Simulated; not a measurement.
Consider the formal exchange of groups at the Al–N bond: `[SiH3][NH][AlH][Cl]` + `CC(C)(C)C` → `CC(C)(C)[CH2][AlH][Cl]` + `N[SiH3]`.

Program: an electronic-structure code. Geometries: PBE0-D4/def2-TZVP. ΔE: electronic, gas phase. CCSD(T)/CBS is the MP2 limit (def2-TZVPP, def2-QZVPP) plus CCSD(T) − MP2 in def2-TZVPP, frozen cores. This one scheme is used for every species. Functionals use def2-TZVPP. B3LYP here is the variant with VWN-RPA as its local correlation; programs differ in this. HSE06 is defined as in plane-wave codes. Each species was taken in one conformer, which may not be the lowest.

```csv
level,ΔE (kcal/mol),difference from CCSD(T)/CBS
LDA (SPW92),25.2,-2.9
BLYP-D4,27.7,-0.4
B3LYP-D4,28.2,0.1
CAM-B3LYP-D4,28.7,0.6
B2PLYP,29.3,1.2
PBE-QIDH,27.8,-0.3
BLYP,28.9,0.8
PBE0,26.9,-1.2
B3LYP,29.2,1.1
HSE06,26.9,-1.2
BHLYP,30.2,2.1
CAM-B3LYP,29.4,1.3
LC-ωPBE,27.2,-0.9
HF/def2-SVP,32.0,3.9
MP2/def2-TZVPP,28.6,0.5
HF/def2-QZVPP,32.1,4.0
CCSD(T)/CBS,28.1,0
```

Largest T1 diagnostic among the species: 0.010.

At CCSD(T), def2-SVP lies +1.6 kcal/mol from the extrapolated value and def2-TZVPP +0.3 kcal/mol. Leaving LDA and LC-ωPBE aside and taking each functional with its dispersion term where it has one, the values, not all of them listed here, spread over 3.8 kcal/mol, from PBE-D4 to BHLYP-D4. LDA lies −1.1 kcal/mol from PBE without D4.

CCSD(T)/CBS has its own doubt, a few kJ/mol and more with outer-core shells, so smaller differences from it don't rank the levels.

Wall-clock times of runs on species here (7 to 19 atoms): PBE-D4/def2-TZVPP single point (4 runs), 0.65 to 15 s each on 2 to 4 threads, plus one NVIDIA H100 GPU for 2 of the runs; PBE0-D4/def2-TZVP vibrational analysis (2 runs), 15 s to 3.2 min each on 2 to 4 threads. They ran on various AMD EPYC and Arm Neoverse processors (where recorded). Some hosts and some GPUs were shared, and the program was a development build.
